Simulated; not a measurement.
The numbers below are computed, except where a source is named.
Problem. Level of theory: scalar-relativistic Kohn-Sham, PBE, spin-polarised, spherical densities, finite nucleus; open shells are filled with parallel spins first; Fermi nuclear charge, rms radius of each element as measured or else 0.836 A^(1/3) + 0.57 fm (a radial shooting solver on a logarithmic mesh with Libxc functionals). Response by self-consistent Sternheimer equations with the Hartree and adiabatic LDA kernel, the relativistic mass of each level held fixed and spin-orbit coupling left out. For heavy and open-shell atoms this level of theory can miss by tens of per cent. Estimate the static dipole polarisabilities of V+ ([Ar] 3d4) and V4+ ([Ar] 3d1) and the C6 coefficients of the three pairs.

Solution. alpha = 19.14 and 1.447 bohr^3; C6 = 72.73 (V+-V+), 12.12 (V+-V4+), 3.136 (V4+-V4+) hartree bohr^6.

Run times: of two timed runs behind this, the shorter took 0.92 s of wall time and the longer 1.2 s, on one thread (processor not recorded).
